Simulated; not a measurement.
`[CH3][Sn]([F])([F])[Br]` → `FBr` + `[CH3][Sn][F]`  (stannylene formation by 1,1-elimination)

Calculated with an electronic-structure code (gas phase, PBE0-D4/def2-TZVP geometries, no zero-point term in ΔE). CCSD(T)/CBS is the MP2 limit (def2-TZVPP, def2-QZVPP) plus CCSD(T) − MP2 in def2-TZVPP, frozen cores. DFT in def2-TZVPP. Elements past krypton have def2 core potentials. For Br, Sn outer-core shells are correlated without core-valence functions, which leaves a few kJ/mol of doubt a bond. Scalar relativity is left out up to krypton.

| level | ΔE (kJ/mol) | difference from CCSD(T)/CBS |
| --- | --- | --- |
| revPBE-D4 | 391.3 | -53.2 |
| r2SCAN-D4 | 439.6 | -4.9 |
| B97M-V | 431.9 | -12.6 |
| PBE0-D4 | 429.9 | -14.6 |
| BLYP | 363.0 | -81.5 |
| PBE0 | 423.3 | -21.2 |
| HF/def2-SVP | 446.5 | 2.0 |
| MP2/def2-TZVPP | 449.2 | 4.7 |
| CCSD(T)/def2-TZVPP | 432.7 | -11.8 |
| MP2/def2-QZVPP | 455.6 | 11.1 |
| CCSD(T)/CBS | 444.5 | 0 |

Largest T1 diagnostic among the species: 0.015.

From PBE to PBE0 (25 % exact exchange), in def2-TZVPP and without D4, ΔE moves by +29.3 kJ/mol. The D4 term adds +11.7 kJ/mol with B3LYP and +6.6 kJ/mol with PBE0; it sums over pairs of atoms, weighted by their polarisabilities, and B3LYP, whose exchange is more repulsive, gets the larger term. At CCSD(T), def2-SVP lies −5.7 kJ/mol from the extrapolated value and def2-TZVPP −11.8 kJ/mol.

B3LYP here is the variant with VWN-RPA as its local correlation; programs differ in this.

CCSD(T)/CBS has its own doubt, a few kJ/mol and more with outer-core shells, so smaller differences from it don't rank the levels.

Wall-clock times of runs on species here (2 to 8 atoms): revPBE-D4/def2-TZVPP single point (3 runs), 0.4 to 2.1 s each; CCSD(T)/def2-SVP single point (3 runs), 0.4 to 14 s each; PBE0-D4/def2-TZVP relaxation (3 runs), 2.9 to 25 s each; PBE0-D4/def2-TZVP vibrational analysis (3 runs), 7 s to 2.6 min each. They ran on 2 to 4 threads of AMD EPYC 7R13 or Arm Neoverse V2 (where recorded). Some hosts were shared with other jobs. The program was a development build.
